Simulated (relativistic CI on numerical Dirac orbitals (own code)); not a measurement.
# What each ingredient does to the levels of Ra XXXVIII

Base calculation: Dirac-Coulomb-Breit CI, orbitals from a KLI potential per configuration, a model potential for QED, unscaled Slater integrals.

Configurations in the expansion (outside the closed core [Ar] 3d10 4p6 4d10): 4s2 4f5, 4s2 4f4 5s, 4s2 4f4 5p, 4s2 4f3 5s2, 4s2 4f3 5s 5p, 4s 4f6, 4s2 4f3 5p2, 4s2 4f4 6s. Levels of other configurations are missing.

Variants: (1) configuration mixing switched off; (2) QED terms removed. Shifts of the energy above 4s2 4f5 4G°_5/2, in cm⁻¹, for the lowest level and the first level of each name with at least 55 % of one term (blank where a level changes its place among those of its configuration and J or its character, or is not in the variant):

```json
{"Level": "4s2 4f5 4G°_5/2", "Base": "0.0", "Δ(1)": "0.0", "Δ(2)": "0.0"}
{"Level": "4s2 4f5 6H°_7/2", "Base": "53113.9", "Δ(1)": "-44.3", "Δ(2)": "-282.2"}
{"Level": "4s2 4f5 6F°_1/2", "Base": "80696.9", "Δ(1)": "-40.9", "Δ(2)": "-304.0"}
{"Level": "4s2 4f5 6H°_9/2", "Base": "84482.0", "Δ(1)": "-52.5", "Δ(2)": "-368.9"}
{"Level": "4s2 4f5 2P°_1/2", "Base": "164911.2", "Δ(1)": "+49.8", "Δ(2)": "-485.5"}
{"Level": "4s2 4f5 4M°_17/2", "Base": "165959.5", "Δ(1)": "-81.8", "Δ(2)": "-536.9"}
{"Level": "4s2 4f5 4K°_13/2", "Base": "196482.6", "Δ(1)": "-41.9", "Δ(2)": "-560.7"}
{"Level": "4s2 4f5 4P°_1/2", "Base": "257706.5", "Δ(1)": "+67.6", "Δ(2)": "-720.6"}
```

At this charge energies of transitions that change n are usually good to better than 1 %, and those within a shell (Δn = 0) to a few per cent. Terms inside the open d or f shell come out 10 to 20 % too wide with unscaled integrals.

Ionisation energy from the two ground configurations alone: base 1591.66 eV. The NIST ASD value (theoretical) is 1610 eV.

LS names give the leading component of a level, which can be under half, so a name can repeat, a term be missing and a line seem to break the LS rules.

Run times: 3 timed runs behind this took 0.9 to 1 s of wall time each, on one thread (processor not recorded).
